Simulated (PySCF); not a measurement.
Isomers of C5H9FOSi.

All values: PBE0/pcSseg-1 (PySCF) at GFN2-xTB geometries, gas phase, one conformer each.

Question: Rank by the lowest IAO charge on any atom, highest value first.
A. `[CH3:1][O:2][SiH2:3]/[CH:4]=[CH:5]\[CH:6]=[CH:7]\[F:8]` with C1–O2–Si3–C4 63°, O2–Si3–C4–C5 171°, C4–C5–C6–C7 180°
B. `[CH2:1]=[CH:2][CH2:3][SiH2:4][O:5]/[CH:6]=[CH:7]/[F:8]` with C1–C2–C3–Si4 107°, C2–C3–Si4–O5 69°, C3–Si4–O5–C6 178°, Si4–O5–C6–C7 179°
C. `[CH3:1][CH2:2][SiH2:3][C:4](=[O:5])/[CH:6]=[CH:7]\[F:8]` with C1–C2–Si3–C4 -65°, C2–Si3–C4–O5 -3°, Si3–C4–C6–C7 3°
D. `[CH:1]#[C:2][C@@:3]([F:4])([CH2:5][CH3:6])[SiH2:7][OH:8]` with C2–C3–C5–C6 -58°, C2–C3–Si7–O8 169°, C3–Si7–O8–H -47°
E. `[CH3:1][CH2:2][O:3][C:4]1=[CH:5][C@H:6]([F:7])[SiH2:8]1` with C1–C2–O3–C4 -179°, C2–O3–C4–C5 2°
F. `[CH2:1]=[CH:2][C@@H:3]1[CH2:4][CH2:5][O:6][Si@H:7]1[F:8]` with C1–C2–C3–C4 -132°, C2–C3–C4–C5 -159°, C3–C4–C5–O6 37°, C4–C5–O6–Si7 -19°, C5–O6–Si7–F8 -118°

Answer: E (-0.423 e), C (-0.531 e), B (-0.587 e), A (-0.634 e), F (-0.653 e), D (-0.789 e).

Question: Rank by HOMO–LUMO gap, lowest first.
A. `[CH3:1][CH2:2][SiH2:3][C:4](=[O:5])/[CH:6]=[CH:7]\[F:8]` with C1–C2–Si3–C4 -65°, C2–Si3–C4–O5 -3°, Si3–C4–C6–C7 3°
B. `[O:1]=[C:2]([F:3])[C@H:4]1[CH2:5][C@H:6]([SiH3:7])[CH2:8]1` with O1–C2–C4–C5 -9°, C2–C4–C5–C6 127°, C4–C5–C6–Si7 106°, C5–C6–C8–C4 11°, C2–C4–C8–C6 -130°
C. `[CH3:1][Si@@H:2]1[CH:3]=[CH:4][O:5][C@@H:6]1[CH2:7][F:8]` with O5–C6–C7–F8 177°
D. `[CH3:1][O:2][SiH2:3]/[CH:4]=[CH:5]\[CH:6]=[CH:7]\[F:8]` with C1–O2–Si3–C4 63°, O2–Si3–C4–C5 171°, C4–C5–C6–C7 180°
E. `[CH2:1]=[CH:2][C@@H:3]1[CH2:4][CH2:5][O:6][Si@H:7]1[F:8]` with C1–C2–C3–C4 -132°, C2–C3–C4–C5 -159°, C3–C4–C5–O6 37°, C4–C5–O6–Si7 -19°, C5–O6–Si7–F8 -118°
F. `[CH2:1]=[CH:2][CH2:3][SiH2:4][O:5]/[CH:6]=[CH:7]/[F:8]` with C1–C2–C3–Si4 107°, C2–C3–Si4–O5 69°, C3–Si4–O5–C6 178°, Si4–O5–C6–C7 179°

Answer: A (5.03 eV), D (5.67 eV), F (6.64 eV), C (6.92 eV), E (7.44 eV), B (8.03 eV).

Question: Rank by the highest Hirshfeld charge on any atom, lowest value first.
A. `[CH3:1][CH2:2][SiH2:3][C:4](=[O:5])/[CH:6]=[CH:7]\[F:8]` with C1–C2–Si3–C4 -65°, C2–Si3–C4–O5 -3°, Si3–C4–C6–C7 3°
B. `[CH2:1]=[CH:2][CH2:3][SiH2:4][O:5]/[CH:6]=[CH:7]/[F:8]` with C1–C2–C3–Si4 107°, C2–C3–Si4–O5 69°, C3–Si4–O5–C6 178°, Si4–O5–C6–C7 179°
C. `[CH3:1][O:2][Si@@H:3]1[CH2:4][CH:5]=[C:6]([F:7])[CH2:8]1` with C1–O2–Si3–C4 -77°
D. `[CH2:1]=[CH:2][C@@H:3]1[CH2:4][CH2:5][O:6][Si@H:7]1[F:8]` with C1–C2–C3–C4 -132°, C2–C3–C4–C5 -159°, C3–C4–C5–O6 37°, C4–C5–O6–Si7 -19°, C5–O6–Si7–F8 -118°
E. `[CH3:1][CH2:2][O:3][C:4]1=[CH:5][C@H:6]([F:7])[SiH2:8]1` with C1–C2–O3–C4 -179°, C2–O3–C4–C5 2°
F. `[CH:1]#[C:2][C@@:3]([F:4])([CH2:5][CH3:6])[SiH2:7][OH:8]` with C2–C3–C5–C6 -58°, C2–C3–Si7–O8 169°, C3–Si7–O8–H -47°

Answer: A (+0.310 e), E (+0.342 e), F (+0.399 e), B (+0.415 e), C (+0.436 e), D (+0.490 e).

All values together:

```json
{"SMILES": "CC[SiH2]C(=O)/C=C\\F", "μ (D)": "2.27", "HOMO (eV)": "-6.94", "LUMO (eV)": "-1.91", "lowest IAO charge (e)": "-0.531 (C)", "highest IAO charge (e)": "+0.691 (Si)", "lowest Hirshfeld charge (e)": "-0.213 (O)", "highest Hirshfeld charge (e)": "+0.310 (Si)"}
{"SMILES": "C=CC(=O)[Si@H](F)CC", "μ (D)": "0.71", "HOMO (eV)": "-7.00", "LUMO (eV)": "-2.28", "lowest IAO charge (e)": "-0.552 (C)", "highest IAO charge (e)": "+1.154 (Si)", "lowest Hirshfeld charge (e)": "-0.212 (O)", "highest Hirshfeld charge (e)": "+0.441 (Si)"}
{"SMILES": "C[Si@@H]1C=CO[C@@H]1CF", "μ (D)": "1.14", "HOMO (eV)": "-6.77", "LUMO (eV)": "0.16", "lowest IAO charge (e)": "-0.724 (C)", "highest IAO charge (e)": "+0.882 (Si)", "lowest Hirshfeld charge (e)": "-0.214 (C)", "highest Hirshfeld charge (e)": "+0.357 (Si)"}
{"SMILES": "CCOC1=C[C@H](F)[SiH2]1", "μ (D)": "2.48", "HOMO (eV)": "-7.03", "LUMO (eV)": "0.04", "lowest IAO charge (e)": "-0.423 (C)", "highest IAO charge (e)": "+0.732 (Si)", "lowest Hirshfeld charge (e)": "-0.148 (F)", "highest Hirshfeld charge (e)": "+0.342 (Si)"}
{"SMILES": "C#C[C@@](F)(CC)[SiH2]O", "μ (D)": "0.86", "HOMO (eV)": "-7.59", "LUMO (eV)": "-0.14", "lowest IAO charge (e)": "-0.789 (O)", "highest IAO charge (e)": "+1.033 (Si)", "lowest Hirshfeld charge (e)": "-0.302 (O)", "highest Hirshfeld charge (e)": "+0.399 (Si)"}
{"SMILES": "CO[SiH2]/C=C\\C=C\\F", "μ (D)": "2.36", "HOMO (eV)": "-6.88", "LUMO (eV)": "-1.21", "lowest IAO charge (e)": "-0.634 (O)", "highest IAO charge (e)": "+0.994 (Si)", "lowest Hirshfeld charge (e)": "-0.228 (O)", "highest Hirshfeld charge (e)": "+0.384 (Si)"}
{"SMILES": "CO[Si@@H]1CC=C(F)C1", "μ (D)": "3.10", "HOMO (eV)": "-6.87", "LUMO (eV)": "0.81", "lowest IAO charge (e)": "-0.629 (O)", "highest IAO charge (e)": "+1.152 (Si)", "lowest Hirshfeld charge (e)": "-0.224 (O)", "highest Hirshfeld charge (e)": "+0.436 (Si)"}
{"SMILES": "C=CC[SiH2]O/C=C/F", "μ (D)": "1.84", "HOMO (eV)": "-6.72", "LUMO (eV)": "-0.08", "lowest IAO charge (e)": "-0.587 (O)", "highest IAO charge (e)": "+1.021 (Si)", "lowest Hirshfeld charge (e)": "-0.193 (O)", "highest Hirshfeld charge (e)": "+0.415 (Si)"}
{"SMILES": "O=C(F)[C@H]1C[C@H]([SiH3])C1", "μ (D)": "2.85", "HOMO (eV)": "-8.53", "LUMO (eV)": "-0.50", "lowest IAO charge (e)": "-0.385 (O)", "highest IAO charge (e)": "+0.613 (C)", "lowest Hirshfeld charge (e)": "-0.222 (O)", "highest Hirshfeld charge (e)": "+0.314 (Si)"}
{"SMILES": "C=C[C@@H]1CCO[Si@H]1F", "μ (D)": "2.50", "HOMO (eV)": "-7.23", "LUMO (eV)": "0.21", "lowest IAO charge (e)": "-0.653 (O)", "highest IAO charge (e)": "+1.389 (Si)", "lowest Hirshfeld charge (e)": "-0.238 (O)", "highest Hirshfeld charge (e)": "+0.490 (Si)"}
```

Conformers: `[CH3:1][CH2:2][SiH2:3][C:4](=[O:5])/[CH:6]=[CH:7]\[F:8]` with C1–C2–Si3–C4 -65°, C2–Si3–C4–O5 -3°, Si3–C4–C6–C7 3°; `[CH2:1]=[CH:2][C:3](=[O:4])[Si@H:5]([F:6])[CH2:7][CH3:8]` with C1–C2–C3–O4 -1°, C2–C3–Si5–F6 -7°, C3–Si5–C7–C8 -61°; `[CH3:1][Si@@H:2]1[CH:3]=[CH:4][O:5][C@@H:6]1[CH2:7][F:8]` with O5–C6–C7–F8 177°; `[CH3:1][CH2:2][O:3][C:4]1=[CH:5][C@H:6]([F:7])[SiH2:8]1` with C1–C2–O3–C4 -179°, C2–O3–C4–C5 2°; `[CH:1]#[C:2][C@@:3]([F:4])([CH2:5][CH3:6])[SiH2:7][OH:8]` with C2–C3–C5–C6 -58°, C2–C3–Si7–O8 169°, C3–Si7–O8–H -47°; `[CH3:1][O:2][SiH2:3]/[CH:4]=[CH:5]\[CH:6]=[CH:7]\[F:8]` with C1–O2–Si3–C4 63°, O2–Si3–C4–C5 171°, C4–C5–C6–C7 180°; `[CH3:1][O:2][Si@@H:3]1[CH2:4][CH:5]=[C:6]([F:7])[CH2:8]1` with C1–O2–Si3–C4 -77°; `[CH2:1]=[CH:2][CH2:3][SiH2:4][O:5]/[CH:6]=[CH:7]/[F:8]` with C1–C2–C3–Si4 107°, C2–C3–Si4–O5 69°, C3–Si4–O5–C6 178°, Si4–O5–C6–C7 179°; `[O:1]=[C:2]([F:3])[C@H:4]1[CH2:5][C@H:6]([SiH3:7])[CH2:8]1` with O1–C2–C4–C5 -9°, C2–C4–C5–C6 127°, C4–C5–C6–Si7 106°, C5–C6–C8–C4 11°, C2–C4–C8–C6 -130°; `[CH2:1]=[CH:2][C@@H:3]1[CH2:4][CH2:5][O:6][Si@H:7]1[F:8]` with C1–C2–C3–C4 -132°, C2–C3–C4–C5 -159°, C3–C4–C5–O6 37°, C4–C5–O6–Si7 -19°, C5–O6–Si7–F8 -118°.

Cost: 10 timed runs behind this (PBE0/pcSseg-1 NMR shielding; inputs of 17 atoms) took 25 s to 1.9 min of wall time each (median 50 s), on one thread of various Arm Neoverse and Intel Xeon processors (where recorded). Some hosts were shared with other jobs, which can slow a run.
